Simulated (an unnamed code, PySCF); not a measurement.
Gas-phase reaction R1 → P1, each structure at its B3LYP-D3(BJ)/def2-TZVP stationary point, reached from a drawn start; harmonic modes at that level show minima.
R1, GeH8O2Si (SMILES O.[SiH3][O][GeH3]) (charge 0, multiplicity 1, Z-matrix in Å and degrees):
```
O
Si 1 1.6446
H 2 1.4788 1 107.49
H 2 1.4833 3 109.65 1 -120.79
H 2 1.4835 3 109.68 4 -118.86
Ge 1 1.8056 2 132.25 3 178.39
H 6 1.5309 1 107.25 2 105.34
H 6 1.5310 7 113.08 1 -116.57
H 6 1.5405 7 111.76 8 -127.01
H 1 1.9506 2 127.29 3 -20.18
O 10 0.9696 1 152.83 2 -165.75
H 11 0.9620 10 105.47 1 -112.60
```
P1, GeH8O2Si (SMILES O[SiH3].[OH][GeH3]) (charge 0, multiplicity 1):
```xyz
12

Si    -1.697     1.234    -0.680
O     -0.063     1.223    -1.004
H     -2.471     1.313    -1.941
H     -2.062     2.386     0.175
H     -1.961    -0.037     0.015
H      0.313     1.955    -1.499
O      1.347    -0.010     1.182
Ge     1.388    -1.771     0.882
H      0.994     0.473     0.419
H      1.899    -2.381     2.193
H     -0.028    -2.288     0.545
H      2.342    -2.096    -0.287
```

P less R. No zero-point or thermal terms; no spin–orbit coupling. One arrangement of each flexible species, with no search for the lowest. No counterpoise correction.

Run with the unnamed code; PySCF for M06-2X and the D3/D4 terms. All values are computed, each at the level named.

| level | reaction energy (kcal/mol) |
|---|---|
| BLYP-D4/def2-TZVPPD | 3.66 |
| r2SCAN/def2-TZVPPD | 3.59 |
| r2SCAN-D3(BJ)/def2-TZVPPD | 3.70 |
| r2SCAN-D4/def2-TZVPPD | 3.67 |
| B3LYP-D3(BJ)/def2-TZVPPD | 3.98 |
| BHLYP-D4/def2-TZVPPD | 4.54 |
| M06-2X/def2-TZVPPD | 4.52 |
| CAM-B3LYP-D3(BJ)/def2-TZVPPD | ___ |
| wB97X-V/def2-TZVPPD | ___ |

Problem. Some entries are withheld; supply them.

Solution. 
- CAM-B3LYP-D3(BJ)/def2-TZVPPD, reaction energy (kcal/mol): 3.82
- wB97X-V/def2-TZVPPD, reaction energy (kcal/mol): 3.85
